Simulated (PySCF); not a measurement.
Several orderings of computed values.

Each SMILES stands for a single optimised conformer of the isolated species, non-relativistic unless stated. Electronic properties by PySCF.

The conformers computed, where there is a choice (atom-mapped SMILES and torsion angles):
- `[CH2:1]=[C:2]([CH3:3])[C:4]([SiH3:5])([SiH3:6])[SiH3:7]`: C1–C2–C4–Si5 -142°
- `[CH3:1][SiH2:2][CH2:3]/[C:4]([SiH3:5])=[CH:6]\[SiH3:7]`: C1–Si2–C3–C4 -50°, Si2–C3–C4–Si5 -74°
- `[F:1][CH2:2][C@@H:3]1[CH:4]=[CH:5][Si@@H:6]([CH2:7][F:8])[O:9]1`: F1–C2–C3–C4 -66°, C5–Si6–C7–F8 -93°
- `[CH3:1][CH:2]([CH3:3])[C:4]([CH3:5])([CH3:6])[C:7](=[O:8])[F:9]`: C1–C2–C4–C5 -59°, C2–C4–C7–O8 -124°
- `[CH3:1][O:2][CH2:3][c+:4]1[s:5][cH:6][cH:7][s:8]1`: C1–O2–C3–C4 -179°, O2–C3–C4–S5 -179°
- `[CH2:1]=[C:2]1[C@@H:3]([CH2:4][F:5])[C@H:6]1[O:7][SiH2:8][F:9]`: C2–C3–C4–F5 -98°, C3–C6–O7–Si8 89°, C6–O7–Si8–F9 -69°
- `[CH3:1][CH2:2][CH:3]([CH2:4][CH3:5])[O:6][C:7]([CH3:8])=[O:9]`: C1–C2–C3–C4 177°, C2–C3–C4–C5 -177°, C2–C3–O6–C7 124°, C3–O6–C7–C8 180°

The conformers of `OC[C@@H]1CCCCOC1` aren't listed.

Task: Rank by smallest rotational constant, highest first (GFN2-xTB).
A. `CC(C)C(C)(C)C(=O)F`
B. `COC[c+]1sccs1`
C. `FC[C@@H]1C=C[Si@@H](CF)O1`
D. `[SiH3]C(C(=C)C)([SiH3])[SiH3]`
E. `C[C@@H]1[SiH2]C=C1C#CC=O`
F. `C[SiH2]C/C([SiH3])=C\[SiH3]`

Result: A (1.221 GHz), D (1.150 GHz), B (0.769 GHz), F (0.704 GHz), C (0.590 GHz), E (0.522 GHz).

Task: By how much do the two ends of that ranking differ?

Result: By 0.699 GHz, between `CC(C)C(C)(C)C(=O)F` and `C[C@@H]1[SiH2]C=C1C#CC=O`.

Task: Rank by HOMO energy, highest first (PBE0/pcSseg-1 at GFN2-xTB geometries).
A. `OC[C@@H]1CCCCOC1`
B. `CC1(C)C[Si@@H]([SiH3])[SiH2]1`
C. `CCC(OC(C)=O)CC`
D. `C=C1[C@@H](CF)[C@H]1O[SiH2]F`

Result: A (-7.06 eV), B (-7.26 eV), C (-7.86 eV), D (-7.97 eV).

Task: Rank by HOMO–LUMO gap, highest first (PBE0/pcSseg-1 at GFN2-xTB geometries).
A. `CC(C)(C(C)C)C(=O)F`
B. `CC1(C)C[Si@@H]([SiH3])[SiH2]1`
C. `C=C(C)C([SiH3])([SiH3])[SiH3]`
D. `C[C@@H]1[SiH2]C=C1C#CC=O`

Result: A (8.37 eV), C (7.01 eV), B (6.59 eV), D (5.00 eV).

Task: By how much do the two ends of that ranking differ?

Result: By 3.37 eV, between `CC(C)C(C)(C)C(=O)F` and `C[C@@H]1[SiH2]C=C1C#CC=O`.

Task: Rank by dipole moment, highest first (PBE0/pcSseg-1 at GFN2-xTB geometries).
A. `C=C1[C@@H](CF)[C@H]1O[SiH2]F`
B. `CCC(CC)OC(C)=O`
C. `CC(C)C(C)(C)C(=O)F`
D. `CC1(C)C[Si@@H]([SiH3])[SiH2]1`

Result: C (3.20 D), A (2.72 D), B (2.01 D), D (0.58 D).

Task: Give the two extremes of that set in atomic units.

Result: `CC1(C)C[Si@@H]([SiH3])[SiH2]1`: 0.23 au; `CC(C)C(C)(C)C(=O)F`: 1.26 au.

Run times: 10 timed runs behind this (PBE0/pcSseg-1 NMR shielding; inputs of 15 to 23 atoms) took 21 s to 2.4 min of wall time each (median 57 s), on one thread of various AMD EPYC, Arm Neoverse and Intel Xeon processors (where recorded). Some hosts were shared with other jobs.
